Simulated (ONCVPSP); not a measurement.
## Building the ONCV potential for gold (LDA (Perdew-Wang 92), fully relativistic).

Au (Z = 79), optimised norm-conserving Vanderbilt (ONCV), made with ONCVPSP 4.0.1 (LDA (Perdew-Wang 92), fully relativistic). Core [Xe] 4f14, reference 5d10 6s1. Waves: 6s: rc 2.15 bohr, ncon 4, nbas 8, qcut 2.8 1/bohr, 3 projectors, debl 1.6 Ha; p scattering state at 0.38 Ha: rc 2.10 bohr, ncon 4, nbas 8, qcut 4.5 1/bohr, 2 projectors, debl 1.6 Ha; 5d: rc 1.30 bohr, ncon 4, nbas 9, qcut 7.6 1/bohr, 1 projector. Local part: polynomial inside 1.10 bohr (lpopt 5, dvloc0 -1 Ha). Core correction: Teter function fitted to the true core (icmod 2), fcfact 0.5.

Open shells are filled in proportion to 2j + 1.

All-electron outer shells of the reference configuration (LDA (PZ), scalar-relativistic, ld1.x):

| shell | level (eV) | outermost node (bohr) | outermost maximum (bohr) |
| --- | --- | --- | --- |
| 5p | -60.06 | 0.52 | 0.96 |
| 5d | -7.12 | 0.56 | 1.21 |
| 6s | -6.09 | 1.11 | 2.32 |

**Question.** Estimate the cutoffs (Ha) at which the residual kinetic energy of the hardest occupied pseudo-wave falls to 1 and 0.1 mHa per electron.

**Answer.** 21 Ha and 27 Ha.

**Question.** What does a ghost test show?

**Answer.** Ghosts flagged at negative energy: s at -58.4 eV, p3/2 at -41.8 eV, p1/2 at -46.9 eV; GHOST(+) flagged for s at 137.6 eV, p3/2 at 331.2 eV, p1/2 at 391.2 eV. A true bound ghost makes a file unfit for plane-wave use.

**Question.** Tests: 5d10 6s0; 5d9 6s0; 5d8 6s0; 5d9 6s2. Which has the largest error in its energy relative to the reference configuration, and how large is it?

**Answer.** 5d8 6s0, with -70 meV (all-electron minus pseudo) on +65.48 eV.

Timing: the ONCVPSP run behind this took 4.3 s of wall time on one thread (processor not recorded).
